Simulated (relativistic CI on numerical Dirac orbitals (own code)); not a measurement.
Slater and spin-orbit integrals, Rn⁷⁰⁺

Computed by Dirac-Coulomb-Breit CI, separate exchange-only KLI orbitals for each configuration, model QED, unscaled Slater integrals (own radial code, finite nucleus).

Slater integrals F^k, G^k are unscaled and averaged over j, outside the closed core [Ne]; ζ comes from projecting the Hamiltonian with its Breit term on Σ l·s of the shell.

- 3s²3p⁴: F^2(3p,3p) = 639340, ζ(3p) = 3.9497e+06 cm⁻¹; <r>(3p) = 0.1511, <r^2>(3p) = 0.02657 (bohr units).
- 3s²3p³3d: F^2(3p,3p) = 639050, ζ(3p) = 3.9481e+06, F^2(3p,3d) = 648230, G^1(3p,3d) = 672760, G^3(3p,3d) = 453740, ζ(3d) = 516410 cm⁻¹; <r>(3p) = 0.1512, <r^2>(3p) = 0.0266, <r>(3d) = 0.1353, <r^2>(3d) = 0.0211 (bohr units).
- 3s3p⁵: G^1(3s,3p) = 821350, ζ(3p) = 3.9498e+06 cm⁻¹; <r>(3s) = 0.152, <r^2>(3s) = 0.02651, <r>(3p) = 0.1512, <r^2>(3p) = 0.02659 (bohr units).

Averages of the first 10 configurations, taken without configuration mixing, which lowers the lowest level and can move excited configurations by several eV; other configurations of the list can lie among them:

```
Configuration  Parity  States  Average energy above the lowest level (eV)
       3s²3p⁴    even      15                                       500.1
     3s²3p³3d     odd     200                                      1135.3
        3s3p⁵     odd      12                                      1248.1
          3p⁶    even       1                                      2024.6
      3s3p⁴3d    even     300                                      1871.0
     3s3p³3d²     odd    1800                                      2504.7
        3p⁵3d     odd      60                                      2635.1
   3s²3p²3d4p     odd     900                                      5179.1
     3s²3p³4s     odd      40                                      4249.7
    3s3p³3d4s     odd     800                                      5609.5
```

Cost: the run behind this needed 2.3 s of wall time on one thread of Intel Xeon Platinum 8375C (Ice Lake). The host was shared, so the time is rough.
